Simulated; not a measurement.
Reactions of `[AlH2][BH]CCl`.

Isolated molecules relaxed with PBE0-D4/def2-TZVP; ΔE leaves out vibrations. CCSD(T)/CBS is the MP2 limit (def2-TZVPP, def2-QZVPP) plus CCSD(T) − MP2 in def2-TZVPP, frozen cores. This one scheme is used for every species. DFT in def2-TZVPP. For Se outer-core shells are correlated without core-valence functions, which leaves a few kJ/mol of doubt a bond. Scalar relativity is left out up to krypton. Each species was taken in one conformer, which may not be the lowest. Close contacts that the SMILES don't draw, and that count in the energies: Cl···B 2.18 Å in `[AlH2][BH]CCl`; Se···Al 2.75 Å in `[AlH2][BH]C[SeH]`.

```csv
reaction,MP2/CBS(def2) (kcal/mol),PBE0-D4 (kcal/mol)
`[AlH2][BH]CCl` + `C=N` → `N=CCCl` + `[BH2][AlH2]`,7.3,7.2
`[AlH2][BH]CCl` + H₂ → `BCCl` + `[AlH3]`,-8.4,-7.2
`[AlH2][BH]CCl` + H₂Se → `[AlH2][BH]C[SeH]` + HCl,-9.5,-8.9
`[AlH2][BH]CCl` + H₂O → `OC[BH][AlH2]` + HCl,13.2,9.9
`[AlH2][BH]CCl` + HCl → `[AlH2][BH]Cl` + `CCl`,-20.5,-19.9
`[AlH2][BH]CCl` + `C[SeH]` → `C[Se][BH][AlH2]` + `CCl`,-25.8,-24.6
`[AlH2][BH]CCl` + `N=C(N)O` → `N=C(O)[NH][AlH2]` + `BCCl`,-33.0,-28.1
`[AlH2][BH]CCl` + H₂ → `CCl` + `[BH2][AlH2]`,0.4,-0.6
`[AlH2][BH]CCl` + H₂O → `OBCCl` + `[AlH3]`,-42.5,-41.1
`[AlH2][BH]CCl` + CH₃OH → `COBCCl` + `[AlH3]`,-42.0,-39.2
```

(1) Give the CCSD(T)/CBS values in the same order. (Estimate.)

Largest T1 diagnostic: 0.014, for `C[Se][BH][AlH2]`.

## Answers

(1) Computed: 6.6, -9.0, -9.5, 10.6, -20.9, -25.7, -32.0, -2.0, -42.2, -41.7 kcal/mol.

Wall times of runs on species here (2 to 11 atoms): PBE0-D4/def2-TZVPP single point (21 runs), 0.05 to 5 s each on 2 to 4 threads; PBE0-D4/def2-TZVP vibrational analysis (17 runs), 0.15 s to 2.7 min each on 2 threads. They ran on various AMD EPYC, Arm Neoverse and Intel Xeon processors (where recorded). Some hosts were shared, and the program was a development build.
